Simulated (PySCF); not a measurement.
**Excitation energy of Fr by level of theory**

Fr [Rn] 7s1 (2S) → Fr [Rn] 7p1 (2P), as a difference of total energies. All numbers are calculated (PySCF 2.14, scalar relativity by spin-free X2C-1e, in aug-cc-pwCVTZ-X2C (12s11p9d5f, 125 functions)). The calculations carry no spin-orbit coupling.

```tsv
method	excitation energy (eV)
UHF	1.341
revPBE	1.356
TPSS	1.302
```

For comparison: 1.657 eV (measured; NIST levels, between the centres of gravity of the two terms).
